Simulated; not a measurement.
Input (B3LYP-D3(BJ)/def2-TZVP):

Input:
```yaml
crystal:
  periodic: [false, false, false]
  atoms:
    - {symbol: Ga, position_ang: [-1.79931554, -0.01770806, 0.07067194]}
    - {symbol: O, position_ang: [0.00784308, 0.00754772, 0.02005951]}
    - {symbol: Ga, position_ang: [1.81523841, 0.03279222, -0.03054326]}
basis:
  gaussian:
    orbitals: def2-TZVP
hamiltonian:
  xc: b3lyp
  dispersion: d3bj
relax: {f_tol: 0.002, max_steps: 150}
```

Output:

```
Functional definition: B3LYP
integrals: 0.06 GiB planned
957 factors; their error is unknown
mean field: 0.53 GiB planned
mean field evaluation 1: about -106798.0154 eV, gradient 7.9e1 eV
mean field evaluation 2: about -106680.1258 eV, gradient 2.0e2 eV
mean field evaluation 4: about -106808.2676 eV, gradient 2.1e1 eV
mean field evaluation 8: about -106808.5608 eV, gradient 2.0e-1 eV
mean field evaluation 16: about -106808.8632 eV, gradient 7.0e-5 eV
mean field -106808.86324393 eV, -3925.1533265667 hartree, gradient 7.0e-5 eV, S^2 0.000000; 0 other end points of the search recorded, 0 dependent functions left out
the calculation of the forces begins
reference -106808.86343787 eV, -3925.1533336939 hartree; 35, 35 occupied and 92, 92 virtual orbitals, 957 factors
relax step   1: F+E_penalty+E_count = -106809.01690944 eV  Δ(F+E_penalty+E_count) = +0.000e0 eV  max|allowed force component| = 1.160e-1 eV/Å  Δτ_max = 0.0000 Å  (28 SCF iters, accepted)
these checks for a lower state are left out or cut short: starts, cluster_reference, orbital_swaps, neighbouring_geometries, increment
integrals: 0.06 GiB planned
957 factors; their error is unknown
mean field: 0.53 GiB planned
mean field -106808.86382398 eV, -3925.1533478831 hartree, gradient 8.0e-6 eV, S^2 0.000000; 0 other end points of the search recorded, 0 dependent functions left out
the calculation of the forces begins
reference -106808.86401799 eV, -3925.1533550127 hartree; 35, 35 occupied and 92, 92 virtual orbitals, 957 factors
relax step   2: F+E_penalty+E_count = -106809.01736247 eV  Δ(F+E_penalty+E_count) = -4.530e-4 eV  max|allowed force component| = 5.632e-2 eV/Å  Δτ_max = 0.0027 Å  (30 SCF iters, accepted)
these checks for a lower state are left out or cut short: starts, cluster_reference, orbital_swaps, neighbouring_geometries, increment
integrals: 0.06 GiB planned
957 factors; their error is unknown
mean field: 0.53 GiB planned
mean field evaluation 32: about -106808.8641 eV, gradient 8.0e-6 eV
mean field -106808.86408561 eV, -3925.1533574980 hartree, gradient 8.1e-6 eV, S^2 0.000000; 0 other end points of the search recorded, 0 dependent functions left out
the calculation of the forces begins
reference -106808.86427969 eV, -3925.1533646301 hartree; 35, 35 occupied and 92, 92 virtual orbitals, 957 factors
relax step   3: F+E_penalty+E_count = -106809.01750291 eV  Δ(F+E_penalty+E_count) = -1.404e-4 eV  max|allowed force component| = 5.240e-4 eV/Å  Δτ_max = 0.0026 Å  (30 SCF iters, accepted)
integrals: 0.06 GiB planned
957 factors; their error is unknown
mean field: 0.53 GiB planned
mean field -106808.86408561 eV, -3925.1533574980 hartree, gradient 8.7e-6 eV, S^2 0.000000; 1 other end points of the search recorded, 0 dependent functions left out
the calculation of the forces begins
reference -106808.86427969 eV, -3925.1533646301 hartree; 35, 35 occupied and 92, 92 virtual orbitals, 957 factors
Total energy: -106809.01769699 eV, -3925.1590026118 hartree
Atom 0 at    -1.804565    -0.017781     0.070818 Å, force    -0.000524    -0.000006     0.000014 eV/Å
Atom 1 at     0.007919     0.007548     0.020058 Å, force     0.000147     0.000000    -0.000002 eV/Å
Atom 2 at     1.820412     0.032865    -0.030689 Å, force     0.000377     0.000006    -0.000012 eV/Å
Dipole moment:     0.000013    -0.000001     0.000001 e Å
```
